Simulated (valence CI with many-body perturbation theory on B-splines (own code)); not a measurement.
**Forbidden lines of Fm93+**

Level of theory: relativistic CI+MBPT: five valence electrons over a frozen Dirac-Fock core [He], a basis of 9 s, 9 p, 8 d, 6 f, 3 g, 1 h functions for each j, with the one-electron correlation potential Σ1, the two-electron term Σ2, the three-electron term Σ3, Breit, model QED; selected CI, second order for the rest (own B-spline code, finite nucleus).

The last digits are not significant, and no measured levels were compared; by estimate large intervals hold to a few tenths of a per cent, small ones and those within an open d or f shell to about a per cent. Among the levels kept, up to 1500 cm⁻¹ of a level comes from second order outside the variational space, and about a tenth of that is noise between levels of different J, which matters for small intervals.

Lines 51 to 77 of 77 in falling wavelength, among levels below 1825.4 Ry, chosen from the decays that carry over 1 % of a level's rate. Wavelengths and rates use the calculated energies. Electric multipoles are in the length gauge, E1 and E2 with the static RPA response of the core. S is in atomic units (e²a₀⁴ for E2 and M2, e²a₀⁶ for E3), for M1 in squared Bohr magnetons. Weak lines are less certain than strong ones. Lines between different terms over intervals too small for the method are left out, as are lines whose strength nearly cancels. The highest levels of a list are the least certain.

Levels are named by their leading jj configuration (3d3/2^4 stands for four electrons in 3d with j = 3/2), which in mixed levels can hold well under half, so a name can repeat and another be missing. Letters in brackets count levels of one name in rising energy.

| λ vac (Å) | Upper | Lower | Type | A (s⁻¹) | S (a.u.) |
| --- | --- | --- | --- | --- | --- |
| 0.6962 | (2s^2 2p1/2 2p3/2 3p3/2) J=1/2 [b] | (2s^2 2p1/2 2p3/2^2) J=3/2 | E2 | 6.21e+12 | 1.82e-06 |
| 0.6819 | (2s 2p1/2^2 2p3/2 3d5/2) J=9/2 | (2s 2p1/2^2 2p3/2^2) J=5/2 | M2 | 9.03e+11 | 1.19e-06 |
| 0.6819 | (2s 2p1/2^2 2p3/2 3d5/2) J=9/2 | (2s 2p1/2^2 2p3/2^2) J=5/2 | E3 | 5.95e+10 | 1.30e-07 |
| 0.6796 | (2s^2 2p1/2 2p3/2 3d5/2) J=9/2 | (2s^2 2p1/2 2p3/2^2) J=5/2 | M2 | 9.04e+11 | 1.17e-06 |
| 0.6796 | (2s^2 2p1/2 2p3/2 3d5/2) J=9/2 | (2s^2 2p1/2 2p3/2^2) J=5/2 | E3 | 6.05e+10 | 1.29e-07 |
| 0.5225 | (2s^2 2p1/2 2p3/2 3p3/2) J=5/2 [a] | (2s^2 2p1/2^2 2p3/2) J=3/2 | E2 | 1.80e+12 | 3.76e-07 |
| 0.5225 | (2s^2 2p1/2 2p3/2 3p3/2) J=5/2 [a] | (2s^2 2p1/2^2 2p3/2) J=3/2 | M1 | 8.74e+11 | 2.77e-02 |
| 0.5223 | (2s^2 2p1/2 2p3/2 3p3/2) J=1/2 [a] | (2s^2 2p1/2^2 2p3/2) J=3/2 | E2 | 4.04e+12 | 2.81e-07 |
| 0.5223 | (2s^2 2p1/2 2p3/2 3p3/2) J=1/2 [a] | (2s^2 2p1/2^2 2p3/2) J=3/2 | M1 | 5.81e+11 | 6.14e-03 |
| 0.5223 | (2s^2 2p1/2 2p3/2 3p3/2) J=3/2 [a] | (2s^2 2p1/2^2 2p3/2) J=3/2 | E2 | 7.98e+12 | 1.11e-06 |
| 0.5222 | (2s^2 2p1/2 2p3/2 3p3/2) J=7/2 | (2s^2 2p1/2^2 2p3/2) J=3/2 | E2 | 9.38e+12 | 2.60e-06 |
| 0.5214 | (2s^2 2p1/2 2p3/2 3p3/2) J=3/2 [b] | (2s^2 2p1/2^2 2p3/2) J=3/2 | E2 | 9.38e+11 | 1.29e-07 |
| 0.5214 | (2s^2 2p1/2 2p3/2 3p3/2) J=3/2 [b] | (2s^2 2p1/2^2 2p3/2) J=3/2 | M1 | 8.93e+11 | 1.88e-02 |
| 0.5212 | (2s^2 2p1/2 2p3/2 3p3/2) J=5/2 [b] | (2s^2 2p1/2^2 2p3/2) J=3/2 | E2 | 7.23e+12 | 1.49e-06 |
| 0.5203 | (2s^2 2p1/2 2p3/2 3p3/2) J=1/2 [b] | (2s^2 2p1/2^2 2p3/2) J=3/2 | E2 | 4.96e+12 | 3.38e-07 |
| 0.5184 | (2s^2 2p1/2^2 4p3/2) J=3/2 | (2s^2 2p1/2^2 2p3/2) J=3/2 | E2 | 3.81e+12 | 5.10e-07 |
| 0.5132 | (2s^2 2p1/2^2 4f5/2) J=5/2 | (2s^2 2p1/2^2 2p3/2) J=3/2 | E2 | 1.12e+13 | 2.14e-06 |
| 0.5115 | (2s^2 2p1/2^2 4f7/2) J=7/2 | (2s^2 2p1/2^2 2p3/2) J=3/2 | E2 | 3.90e+13 | 9.76e-06 |
| 0.5115 | (2s 2p1/2^2 2p3/2 3p3/2) J=7/2 | (2s^2 2p1/2^2 2p3/2) J=3/2 | M2 | 8.90e+11 | 2.23e-07 |
| 0.5106 | (2s^2 2p1/2 2p3/2 3d5/2) J=9/2 | (2s^2 2p1/2^2 2p3/2) J=3/2 | E3 | 2.15e+11 | 6.19e-08 |
| 0.5082 | (2s 2p1/2^2 2p3/2 3d3/2) J=5/2 [a] | (2s^2 2p1/2^2 2p3/2) J=3/2 | E2 | 3.49e+13 | 6.34e-06 |
| 0.5080 | (2s 2p1/2^2 2p3/2 3d3/2) J=7/2 | (2s^2 2p1/2^2 2p3/2) J=3/2 | E2 | 6.14e+13 | 1.48e-05 |
| 0.5053 | (2s 2p1/2^2 2p3/2 3d3/2) J=3/2 [b] | (2s^2 2p1/2^2 2p3/2) J=3/2 | E2 | 4.40e+13 | 5.17e-06 |
| 0.5052 | (2s 2p1/2^2 2p3/2 3d3/2) J=5/2 [b] | (2s^2 2p1/2^2 2p3/2) J=3/2 | E2 | 2.92e+13 | 5.16e-06 |
| 0.5049 | (2s 2p1/2^2 2p3/2 3d3/2) J=1/2 [b] | (2s^2 2p1/2^2 2p3/2) J=3/2 | E2 | 5.93e+13 | 3.48e-06 |
| 0.4997 | (2s 2p1/2^2 2p3/2 3d5/2) J=5/2 | (2s^2 2p1/2^2 2p3/2) J=3/2 | E2 | 5.22e+13 | 8.72e-06 |
| 0.4993 | (2s 2p1/2^2 2p3/2 3d5/2) J=3/2 | (2s^2 2p1/2^2 2p3/2) J=3/2 | E2 | 1.04e+14 | 1.15e-05 |

Cost: the run behind this needed 2.7 min of wall time on one thread of Arm Neoverse V1. The host was shared, so the time is rough.
